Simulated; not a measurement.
Values are calculated unless marked as measured or tabulated.
Problem. Species: Db VIII. Configuration: [Rn] 5f12 (the NIST ground configuration). Code: a radial shooting solver on a logarithmic mesh with Libxc functionals. Model: Dirac Kohn-Sham, exchange-only PBE, spin-unpolarised, spherical densities, finite nucleus; open shells fill j = l - 1/2 first; Fermi nuclear charge, rms radius 5.96 fm (estimated from 0.836 A^(1/3) + 0.57 fm). Some entries of the table are withheld. Estimate them.

orbital  occ.  eigenvalue (hartree)  <r^2> (bohr^2)
1s1/2       2             -5923.043       0.0001759
2s1/2       2             -1169.895        0.002528
2p1/2       2                   (1)        0.001673
2p3/2       4                   (2)        0.002825
3s1/2       2             -310.0229         0.01652
3p1/2       2             -293.9086         0.01457
3p3/2       4             -227.6362         0.02056
3d3/2       4             -202.3703         0.01516
3d5/2       6             -190.1724         0.01671
4s1/2       2             -87.58532         0.07477
4p1/2       2             -79.90778         0.07316
4p3/2       4             -61.52335         0.09801
4d3/2       4             -49.48672         0.09429
4d5/2       6             -46.32851          0.1016
4f5/2       6                   (3)         0.08953
4f7/2       8                   (4)         0.09283
5s1/2       2             -23.68505             (5)
5p1/2       2             -20.39523          0.3129
5p3/2       4             -15.40181          0.4178
5d3/2       4             -10.58655          0.4877
5d5/2       6              -9.85218          0.5274
6s1/2       2              -6.36641           1.295
6p1/2       2              -5.26230             (6)
5f5/2       6              -4.35073             (7)
6p3/2       4              -4.27694             (8)
5f7/2       6              -4.21649             (9)
6d3/2       0                  (10)           3.061
6d5/2       0                  (11)           3.290
7s1/2       0              -2.62359           5.291

Solution. 
(1) 2p1/2 eigenvalue (hartree): -1136.068
(2) 2p3/2 eigenvalue (hartree): -857.8228
(3) 4f5/2 eigenvalue (hartree): -30.47861
(4) 4f7/2 eigenvalue (hartree): -29.57632
(5) 5s1/2 <r^2> (bohr^2): 0.2975
(6) 6p1/2 <r^2> (bohr^2): 1.504
(7) 5f5/2 <r^2> (bohr^2): 0.8283
(8) 6p3/2 <r^2> (bohr^2): 2.060
(9) 5f7/2 <r^2> (bohr^2): 0.8665
(10) 6d3/2 eigenvalue (hartree): -2.92956
(11) 6d5/2 eigenvalue (hartree): -2.82455

Time and hardware: the run behind this took 0.22 s of wall time on one thread (processor not recorded).
